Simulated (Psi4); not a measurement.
C4H10As, doublet, geometry from GFN2-xTB; CAM-B3LYP/def2-SVP (Psi4).

Psi4 was given this input:
```
memory 2 GB

molecule {
0 2
C    -0.65911619    1.09436403    1.46604525
C    -0.60916152   -0.09829402    0.51516380
C    -0.38792113   -1.37923427    1.31475682
C    -1.92537686   -0.19577019   -0.25048770
As    0.88882619    0.14725814   -0.81441919
H    -1.47490778    0.98134445    2.18134341
H    -0.81725212    2.02143534    0.91361389
H     0.27335126    1.18144945    2.02371469
H    -0.34948175   -2.24514678    0.65266427
H    -1.19935885   -1.53196591    2.02762614
H     0.54863950   -1.32948309    1.87014285
H    -1.90795456   -1.04277883   -0.93747161
H    -2.10028033    0.71144447   -0.83018107
H    -2.76390177   -0.32954047    0.43357062
H     1.94933619    0.19732951    0.26794118
}

set {
  basis def2-svp
  reference uks
}

energy('cam-b3lyp')
print_variables()
```

Output, abridged:

```
   => Loading Basis Set <=

    Name: DEF2-SVP
    Role: ORBITAL
    Keyword: BASIS

         ---------------------------------------------------------
                                   SCF
               by Justin Turney, Rob Parrish, Andy Simmonett
                          and Daniel G. A. Smith
                              UKS Reference
         ---------------------------------------------------------

  ==> Geometry <==

    Molecular point group: c1
    Full point group: C1

    Geometry (in Angstrom), charge = 0, multiplicity = 2:

       Center              X                  Y                   Z               Mass
    ------------   -----------------  -----------------  -----------------  -----------------
         C           -0.777238090334     1.074147129752     1.584854136526    12.000000000000
         C           -0.727283420334    -0.118510920248     0.633972686526    12.000000000000
         C           -0.506043030334    -1.399451170248     1.433565706526    12.000000000000
         C           -2.043498760334    -0.215987090248    -0.131678813474    12.000000000000
         AS           0.770704289666     0.127041239752    -0.695610303474    74.921594570000
         H           -1.593029680334     0.961127549752     2.300152296526     1.007825032230
         H           -0.935374020334     2.001218439752     1.032422776526     1.007825032230
         H            0.155229359666     1.161232549752     2.142523576526     1.007825032230
         H           -0.467603650334    -2.265363680248     0.771473156526     1.007825032230
         H           -1.317480750334    -1.552182810248     2.146435026526     1.007825032230
         H            0.430517599666    -1.349699990248     1.988951736526     1.007825032230
         H           -2.026076460334    -1.062995730248    -0.818662723474     1.007825032230
         H           -2.218402230334     0.691227569752    -0.711372183474     1.007825032230
         H           -2.882023670334    -0.349757370248     0.552379506526     1.007825032230
         H            1.831214289666     0.177112609752     0.386750066526     1.007825032230

  Running in c1 symmetry.

  Rotational constants: A =      0.15111  B =      0.06594  C =      0.06536 [cm^-1]
  Rotational constants: A =   4530.17429  B =   1976.83705  C =   1959.43410 [MHz]
  Nuclear repulsion =  350.952625842342741

  Charge       = 0
  Multiplicity = 2
  Electrons    = 67
  Nalpha       = 34
  Nbeta        = 33

  ==> Algorithm <==

  SCF Algorithm Type is DF.
  DIIS enabled.
  MOM disabled.
  Fractional occupation disabled.
  Guess Type is SAD.
  Energy threshold   = 1.00e-06
  Density threshold  = 1.00e-06
  Integral threshold = 1.00e-12

  ==> Primary Basis <==

  Basis Set: DEF2-SVP
    Blend: DEF2-SVP
    Number of shells: 66
    Number of basis functions: 138
    Number of Cartesian functions: 145
    Spherical Harmonics?: true
    Max angular momentum: 2

  ==> DFT Potential <==

   => LibXC <=

    Version 7.1.2
    S. Lehtola, C. Steigemann, M. J. T. Oliveira, and M. A. L. Marques,  SoftwareX 7, 1–5 (2018) (10.1016/j.softx.2017.11.002)

   => Composite Functional: CAM-B3LYP <=

    CAM-B3LYP Hyb-GGA Exchange-Correlation Functional

    T. Yanai, D. P. Tew, and N. C. Handy,  Chem. Phys. Lett. 393, 51 (2004) (10.1016/j.cplett.2004.06.011)

    Deriv               =              1
    GGA                 =           TRUE
    Meta                =          FALSE

    Exchange Hybrid     =           TRUE
    MP2 Hybrid          =          FALSE

   => Exchange Functionals <=

    0.3500         Becke 88 [omega = 0.3300]
    0.4600   Short-range recipe for B88 functional - erf [omega = 0.3300]

   => Exact (HF) Exchange <=

    0.4600            HF,LR [omega = 0.3300]
    0.1900               HF

   => Correlation Functionals <=

    0.1900   Vosko, Wilk & Nusair (VWN5)
    0.8100   Lee, Yang & Parr

   => LibXC Density Thresholds  <==

    XC_HYB_GGA_XC_CAM_B3LYP:  1.00E-14

   => Molecular Quadrature <=

    Radial Scheme          =       TREUTLER
    Pruning Scheme         =           NONE
    Nuclear Scheme         =       TREUTLER

    Blocking Scheme        =         OCTREE
    BS radius alpha        =              1
    Pruning alpha          =              1
    Radial Points          =             75
    Spherical Points       =            302
    Total Points           =         317105
    Total Blocks           =           2393
    Max Points             =            256
    Max Functions          =            135
    Weights Tolerance      =       1.00E-15

   => Loading Basis Set <=

    Name: (DEF2-SVP AUX)
    Role: JKFIT
    Keyword: DF_BASIS_SCF

  ==> Integral Setup <==

  SCF_SUBTYPE=INCORE selected. In-core MEM_DF algorithm will be used.
  Using in-core AOs.

  ==> MemDFJK: Density-Fitted J/K Matrices <==

    J tasked:                   Yes
    K tasked:                   Yes
    wK tasked:                  Yes
    Omega:                3.300E-01
    Algorithm:                 Core
    Schwarz Cutoff:           1E-12
    Mask sparsity (%):       1.5438
    Fitting Condition:        1E-10

   => Auxiliary Basis Set <=

  Basis Set: (DEF2-SVP AUX)
    Blend: DEF2-UNIVERSAL-JKFIT
    Number of shells: 220
    Number of basis functions: 746
    Number of Cartesian functions: 927
    Spherical Harmonics?: true
    Max angular momentum: 5

  Minimum eigenvalue in the overlap matrix is 2.0150776735E-03.
  Reciprocal condition number of the overlap matrix is 2.9362283815E-04.
    Using symmetric orthogonalization.

  ==> Pre-Iterations <==

  SCF Guess: Superposition of Atomic Densities via on-the-fly atomic UHF (no occupation information).

   -------------------------
    Irrep   Nso     Nmo
   -------------------------
     A        138     138
   -------------------------
    Total     138     138
   -------------------------

  ==> Iterations <==

                           Total Energy        Delta E     RMS |[F,P]|

   @DF-UKS iter SAD: -2390.22434947880720   -2.39022e+03   0.00000e+00
   @DF-UKS iter   1: -2392.68935170201576   -2.46500e+00   1.67052e-02 DIIS/ADIIS
   @DF-UKS iter   2: -2392.76179984503642   -7.24481e-02   1.89994e-02 DIIS/ADIIS
   @DF-UKS iter   3: -2393.91468597813946   -1.15289e+00   5.81579e-04 DIIS/ADIIS
   @DF-UKS iter   4: -2393.91673164215126   -2.04566e-03   3.63987e-04 DIIS/ADIIS
   @DF-UKS iter   5: -2393.91792263245452   -1.19099e-03   3.83583e-05 DIIS
   @DF-UKS iter   6: -2393.91793934682073   -1.67144e-05   1.04617e-05 DIIS
   @DF-UKS iter   7: -2393.91794098796572   -1.64114e-06   5.47689e-06 DIIS
   @DF-UKS iter   8: -2393.91794139380545   -4.05840e-07   1.59109e-06 DIIS
   @DF-UKS iter   9: -2393.91794147793780   -8.41324e-08   6.86227e-07 DIIS
  Energy and wave function converged.

  ==> Post-Iterations <==

   Electrons on quadrature grid:
      Nalpha   =   33.9999545247 ; deviation = -4.548e-05
      Nbeta    =   32.9999663009 ; deviation = -3.370e-05
      Ntotal   =   66.9999208257 ; deviation = -7.917e-05

   @Spin Contamination Metric:   3.510949958E-03
   @S^2 Expected:                7.500000000E-01
   @S^2 Observed:                7.535109500E-01
   @S   Expected:                5.000000000E-01
   @S   Observed:                5.000000000E-01

    Orbital Energies [Eh]
    ---------------------

    Alpha Occupied:

[...]
      34A     -0.272604

    Alpha Virtual:

[...]
    Beta Occupied:

[...]
    Beta Virtual:

[...]
    Final Occupation by Irrep:
              A
    DOCC [    33 ]
    SOCC [     1 ]
    NA   [    34 ]
    NB   [    33 ]

  @DF-UKS Final Energy: -2393.91794147793780

   => Energetics <=

    Nuclear Repulsion Energy =            350.9526258423427407
    One-Electron Energy =               -4023.8915934720266705
    Two-Electron Energy =                1362.1147162216605011
    DFT Exchange-Correlation Energy =     -83.0936900699139329
    Empirical Dispersion Energy =           0.0000000000000000
    VV10 Nonlocal Energy =                  0.0000000000000000
    Total Energy =                      -2393.9179414779378021

  UHF NO Occupations:
  HONO-2 :   32  A 1.9997159
  HONO-1 :   33  A 1.9986743
  HONO-0 :   34  A 1.0000000
  LUNO+0 :   35  A 0.0013257
  LUNO+1 :   36  A 0.0002841
  LUNO+2 :   37  A 0.0000943
  LUNO+3 :   38  A 0.0000290

Computation Completed

Properties will be evaluated at   0.000000,   0.000000,   0.000000 [a0]

Properties computed using the SCF density matrix

 Multipole Moments:

 ------------------------------------------------------------------------------------
     Multipole            Electronic (a.u.)      Nuclear  (a.u.)        Total (a.u.)
 ------------------------------------------------------------------------------------

 L = 1.  Multiply by 2.5417464519 to convert [e a0] to [Debye]
 Dipole X            :         14.7214756          -14.9556090           -0.2341334
 Dipole Y            :          2.5134676           -2.5596950           -0.0462273
 Dipole Z            :        -14.7064629           15.0425894            0.3361266
 Magnitude           :                                                    0.4122335

 ------------------------------------------------------------------------------------

  Variable Map:
  ----------------------------------------------------------------------------
[...]
  Array Variable Map:
  ----------------------------------------------------------------------------
[...]
[...]
```
